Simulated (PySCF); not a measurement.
## A survey of ²⁹Si NMR shifts

Computed data (PySCF 2.14): shielding tensors at PBE0/pcSseg-1 (GIAO), coordinates at the GFN2-xTB level. One conformer, relativity neglected, fast rotation and ring inversion assumed for equivalent nuclei, in vacuum.

Shieldings were converted by a linear fit to measured shifts: ²⁹Si: δ = 279.94 − 0.822σ (rms 8.9 ppm, 72 shifts, 25.8 ppm with the 6 outliers that the fit left out vs TMS, solution or neat liquid). Occasional misses reach two or three times the rms, and more in compound classes unlike the fitted ones.

Give the ²⁹Si shifts of `CO[Si](C)(OC)OC`, `[SiH3]CC[SiH2]C(Cl)Cl`, `CCN([SiH2][SiH3])C(C)C`, `CS(=O)(=O)C([SiH3])([SiH3])[SiH3]`, `CCC[SiH2]CN(C)[SiH3]`.

Answers


```
                                                   compound                        environment  δ (ppm)
                                            CO[Si](C)(OC)OC           silicon bonded to C, 3 O    -48.3
         [SiH3:1][CH2:2][CH2:3][SiH2:4][CH:5]([Cl:6])[Cl:7]    Si4: silicon bonded to 2 C, 2 H    -25.4
         [SiH3:1][CH2:2][CH2:3][SiH2:4][CH:5]([Cl:6])[Cl:7]      Si1: silicon bonded to C, 3 H    -61.1
[CH3:1][CH2:2][N:3]([SiH2:4][SiH3:5])[CH:6]([CH3:7])[CH3:8]  Si4: silicon bonded to N, Si, 2 H    -54.8
[CH3:1][CH2:2][N:3]([SiH2:4][SiH3:5])[CH:6]([CH3:7])[CH3:8]     Si5: silicon bonded to Si, 3 H   -101.9
                          CS(=O)(=O)C([SiH3])([SiH3])[SiH3]      silicon bonded to C, 3 H (×3)    -67.2
 [CH3:1][CH2:2][CH2:3][SiH2:4][CH2:5][N:6]([CH3:7])[SiH3:8]    Si4: silicon bonded to 2 C, 2 H    -38.1
 [CH3:1][CH2:2][CH2:3][SiH2:4][CH2:5][N:6]([CH3:7])[SiH3:8]      Si8: silicon bonded to N, 3 H    -44.0
```

Timing: 5 timed runs behind this (PBE0/pcSseg-1 NMR shielding; inputs of 17 to 25 atoms) took 34 s to 2.5 min of wall time each (median 65 s), on one thread of various Arm Neoverse and Intel Xeon processors (where recorded). Some hosts were shared with other jobs, which can slow a run.
